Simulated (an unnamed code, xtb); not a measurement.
## CH9Ge2OP: 5 structures ranked

5 gas-phase structures of CH9Ge2OP, from a drawn sample of its isomers (lower ones may exist). Each was relaxed with GFN2-xTB; where two conformers were screened, the lower at r2SCAN-D4/def2-SVP is listed:

A. `[CH3][GeH2][O][GeH2][PH2]`, a singlet
B. `C[O][GeH2][PH][GeH3]`, a singlet
C. `[CH3][Ge@H]([PH2])[O][GeH3]`, a singlet
D. `[PH2][GeH2][O][CH2][GeH3]`, a singlet
E. `[PH2][GeH2][CH2][O][GeH3]`, a singlet

Which do you expect lowest at r2SCAN-D4/def2-SVP, and how would the others follow?

Calculated order at r2SCAN-D4/def2-SVP: A (0.0), C (0.6), B (78.6), D (134.1), E (136.8) kJ/mol. Less than 1 kcal/mol parts A and C; D and E, so the order within those pairs means little.

Energies above the lowest of each column, in kJ/mol; the last columns are at B3LYP/def2-SVP geometries and were run for some of them only (a dash: not run or not comparable):

```tsv
structure	GFN2-xTB	HF/STO-3G	r2SCAN-D4/def2-SVP	B3LYP/def2-SVP	CCSD(T)/def2-SVP + ΔMP2/def2-TZVPP
A	0.0	0.0	0.0	0.0	0.6
C	0.8	0.2	0.6	2.7	0.0
B	50.4	32.9	78.6	83.0	96.4
D	102.8	88.0	134.1	–	–
E	98.7	84.0	136.8	–	–
```

CCSD(T)/def2-SVP + ΔMP2/def2-TZVPP has A and C within 1 kcal/mol of each other at the bottom, and every level picks one of them. CCSD(T)/def2-SVP + ΔMP2/def2-TZVPP orders those it was run on as C (0.0), A (0.6), B (96.4) kJ/mol. Less than 1 kcal/mol parts C and A, so the order within that pair means little. Flexible structures stand in one conformer each, not always the lowest. Frequencies (GFN2-xTB) were run for A, B, C alone. ΔMP2 is the change of the MP2 energy from the smaller to the larger basis.

Over these structures GFN2-xTB departs from r2SCAN-D4/def2-SVP by 15.7 kJ/mol on average once a common shift is removed. The r2SCAN-D4/def2-SVP energy: about 2.6 s on a shared host (unnamed code).

Hardware for the timed runs behind this: 4 threads of Arm Neoverse V1. The machines were shared, and the unnamed code was a development build.
